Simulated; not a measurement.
Basis-set series for CH6B2GeO, SMILES `[GeH3][CH]1BOB1`. Total charge 0; spin multiplicity 1. All single points use the PBE0-D4/def2-TZVP geometry.

```csv
functional,basis,functions,energy (Eh),HOMO (eV),LUMO (eV)
PBE0-D4,def2-SVP,118,-2242.85159,-8.09,-0.69
PBE0-D4,def2-QZVPP,497,-2243.35181,-8.12,-0.90
ωB97M-V,def2-SVP,118,-2243.11535,-10.27,1.39
ωB97M-V,def2-QZVPP,497,-2243.62029,-10.33,0.86
```

Question: Give the rows for def2-TZVPP. (An estimate is asked.)

Answer: the program gave:
```csv
functional,basis,functions,energy (Eh),HOMO (eV),LUMO (eV)
PBE0-D4,def2-TZVPP,256,-2243.29717,-8.11,-0.84
ωB97M-V,def2-TZVPP,256,-2243.56750,-10.33,1.08
```

Positive LUMOs are unbound and depend on the basis. Scalar relativity is left out up to krypton.

Wall-clock time of a run on this molecule: PBE0-D4/def2-TZVP vibrational analysis, 98 s. It ran on 4 threads of Intel Xeon 6975P-C. Shared host; development build.
